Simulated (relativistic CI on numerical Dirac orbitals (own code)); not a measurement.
# Line list: Forbidden lines, Fl¹¹²⁺

Calculated at this level of theory: Dirac-Coulomb-Breit CI, separate exchange-only KLI orbitals for each configuration, a model potential for QED, unscaled Slater integrals (own radial code, finite nucleus).

Configurations in the expansion: 1s2, 1s 2s, 1s 2p, 1s 3s, 1s 3p, 1s 3d, 1s 4s, 1s 4p, 1s 4d, 1s 4f, 1s 5s, 1s 5p, 1s 5d, 1s 5f, 1s 5g, 1s 6s, 1s 6p, 1s 6d, 2s2. Levels of other configurations are missing.

```
λ vac (nm)            Lower             Upper  Type   A (s⁻¹)        gf  Branching (%)
   0.00573     1s2 1S_0 [1]   1s 6d 1D_2 [59]    E2  1.40e+14  3.45e-04            9.0
   0.00574     1s2 1S_0 [1]   1s 6d 3D_2 [55]    E2  1.37e+14  3.37e-04            7.0
   0.00574     1s2 1S_0 [1]  1s 6p 3P°_2 [54]    M2  6.08e+13  1.50e-04           11.1
   0.00575     1s2 1S_0 [1]   1s 6s 3S_1 [51]    M1  7.75e+13  1.15e-04            9.4
   0.00579     1s2 1S_0 [1]   1s 5d 1D_2 [43]    E2  2.28e+14  5.74e-04            8.7
   0.00580     1s2 1S_0 [1]   1s 5d 3D_2 [37]    E2  2.26e+14  5.69e-04            6.8
   0.00580     1s2 1S_0 [1]  1s 5p 3P°_2 [36]    M2  1.05e+14  2.64e-04           12.2
   0.00582     1s2 1S_0 [1]   1s 5s 3S_1 [33]    M1  1.35e+14  2.06e-04           10.1
   0.00590     1s2 1S_0 [1]   1s 4d 1D_2 [29]    E2  3.97e+14  1.04e-03            8.0
   0.00591     1s2 1S_0 [1]   1s 4d 3D_2 [23]    E2  4.01e+14  1.05e-03            6.3
   0.00591     1s2 1S_0 [1]  1s 4p 3P°_2 [22]    M2  2.02e+14  5.31e-04           14.3
   0.00596     1s2 1S_0 [1]   1s 4s 3S_1 [19]    M1  2.65e+14  4.23e-04           11.4
   0.00615     1s2 1S_0 [1]   1s 3d 1D_2 [17]    E2  6.85e+14  1.94e-03            6.1
   0.00618     1s2 1S_0 [1]   1s 3d 3D_2 [13]    E2  7.18e+14  2.05e-03            5.1
   0.00618     1s2 1S_0 [1]  1s 3p 3P°_2 [12]    M2  4.59e+14  1.31e-03           20.0
   0.00631     1s2 1S_0 [1]    1s 3s 3S_1 [9]    M1  6.03e+14  1.08e-03           15.3
   0.00706     1s2 1S_0 [1]   1s 2p 3P°_2 [6]    M2  1.28e+15  4.77e-03           50.8
   0.00764     1s2 1S_0 [1]    1s 2s 3S_1 [3]    M1  1.55e+15  4.06e-03          100.0
   0.02391  1s 2p 3P°_1 [2]  1s 5f 3F°_3 [40]    E2  5.99e+13  3.60e-03            4.4
   0.02406  1s 2p 3P°_0 [4]  1s 5f 3F°_2 [42]    E2  3.54e+13  1.54e-03            2.6
   0.02592  1s 2p 3P°_1 [2]  1s 4f 3F°_3 [26]    E2  8.23e+13  5.80e-03            3.2
   0.03160   1s 2s 3S_1 [3]   1s 3d 3D_3 [16]    E2  2.86e+14  2.99e-02            2.7
   0.03227   1s 2s 3S_1 [3]   1s 3d 3D_1 [14]    E2  2.81e+14  1.31e-02            2.1
   0.03227  1s 2p 3P°_2 [6]  1s 5f 3F°_4 [45]    E2  7.41e+13  1.04e-02            6.0
   0.03234  1s 2p 1P°_1 [7]  1s 5f 1F°_3 [47]    E2  6.33e+13  6.94e-03            5.1
   0.03595  1s 2p 3P°_2 [6]  1s 4f 3F°_4 [30]    E2  1.09e+14  1.90e-02            4.6
   0.03603  1s 2p 1P°_1 [7]  1s 4f 1F°_3 [31]    E2  9.33e+13  1.27e-02            4.0
   0.09206  1s 3d 3D_2 [13]   1s 5g 3G_4 [44]    E2  2.13e+13  2.44e-02            2.9
   0.09773  1s 3d 3D_3 [16]   1s 5g 3G_5 [48]    E2  2.26e+13  3.55e-02            3.1
   0.09779  1s 3d 1D_2 [17]   1s 5g 1G_4 [49]    E2  2.09e+13  2.69e-02            2.9
```

Terms are leading LS components. Brackets give the number of a level in order of energy, since labels repeat. The list gives strong lines, with weight on those to low levels, among the lowest 59 of 60 levels, so that lines to higher ones, which can be the strongest, are missing. Levels whose partners in the same complex of configurations lie outside the list can be far off, and so can their lines. Rates are taken at the computed energies, electric ones in the length gauge.

At this charge energies of transitions that change n are usually good to better than 1 %, and those within a shell (Δn = 0) to a few per cent.

LS names give the leading component of a level, which can be under half, so a name can repeat, a term be missing and a line seem to break the LS rules.

Time and hardware: a run of the calculation behind this took 5.8 s of wall time on one thread (processor not recorded).
